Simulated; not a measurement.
## Worked example: CH3F + C2H4FI → CH2FI + C2H5F

Species: CH3F (fluoromethane) `CF`, singlet; C2H4FI `FCCI`, singlet; CH2FI (fluoroiodomethane) `FCI`, singlet; C2H5F `CCF`, singlet. The partners trade H for I; both sit on C, so the bond types are kept.

Shapes, held fixed at every level: PBE0-D4/def2-TZVP. Flexible molecules stand in one conformer, not always the lowest. Programs: an electronic-structure code. The zero-point and thermal change to 298 K, harmonic and unscaled (PBE0-D4/def2-TZVP), is -1.0 kJ/mol.

At CCSD(T)/def2-TZVPP; 1 Eh = 2625.50 kJ/mol:

```
species  energy (Eh)
   CH3F  -139.564071
 C2H4FI  -475.349973
  CH2FI  -436.101620
  C2H5F  -178.810117
```

Question: Work out ΔH(298 K) of the reaction at this level.

Answer: 
1. Products less reactants: (-436.101620) + (-178.810117) − [(-139.564071) + (-475.349973)] = 0.002307 Eh = +6.1 kJ/mol.
2. With the thermal change: +6.1 + (-1.0) = +5.1 kJ/mol.

Other levels give -1.1 (r2SCAN0-D4/def2-TZVPP) to +7.5 kJ/mol (MP2/def2-TZVPP). No measured value is set beside it here. For atoms past krypton def2 sets carry core potentials with scalar relativity. Correlated rows may include outer-core shells of I, which these sets cover unevenly.

Run times: 28 timed runs behind this (inputs of 5 to 8 atoms) took 0.25 s to 2.1 min of wall time each (median 2.7 s), on 2 threads (processor not recorded). Of these: r2SCAN0-D4/def2-TZVPP single point (4 runs), 1.2 to 3.9 s each; PBE0-D4/def2-TZVP vibrational analysis (4 runs), 7.5 s to 2.1 min each. Each time covers all that its run computed. The program was a development build.
